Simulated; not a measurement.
Mulliken charges of CH$_{3}$Cl$_{3}$SeSi, SMILES `C[Se][Si](Cl)(Cl)Cl` from B3LYP/def2-TZVPP (PBE0-D4/def2-TZVP geometry).

```csv
atom,x (Å),y (Å),z (Å),charge (e)
C1,-0.002,-1.240,1.086,-0.369
Se2,1.457,-0.247,0.236,-0.051
Si3,0.149,1.103,-0.976,0.579
Cl4,-1.056,0.064,-2.253,-0.199
Cl5,1.363,2.330,-2.046,-0.186
Cl6,-1.089,2.228,0.191,-0.198
H7,0.478,-1.965,1.742,0.138
H8,-0.591,-1.756,0.331,0.143
H9,-0.621,-0.564,1.672,0.143
```

By hand: the dipole of these point charges (1 e Å = 4.8032 D).

Σ q r = (0.078, -0.381, 0.340) e Å, of length 0.517 e Å = 2.48 D.

How does the dipole of the full density compare? (An estimate is asked.)

The calculation gave: (-0.067, -0.305, 0.267) e Å, 1.97 D; the point charges give 1.26 times that, at 18° from its direction.

Point charges leave out the atoms' own dipoles, such as those of lone pairs, and Mulliken's split depends on the basis, so the two needn't agree.

B3LYP here is the variant with VWN-RPA as its local correlation; programs differ in this.

Wall times of runs on this molecule (9 atoms): PBE0-D4/def2-TZVPP single point, 7.5 s; PBE0-D4/def2-TZVP relaxation, 57 s; PBE0-D4/def2-TZVP vibrational analysis, 5.5 min. They ran on 4 threads of Intel Xeon Platinum 8259CL. The hosts were shared with other jobs. The program was a development build.
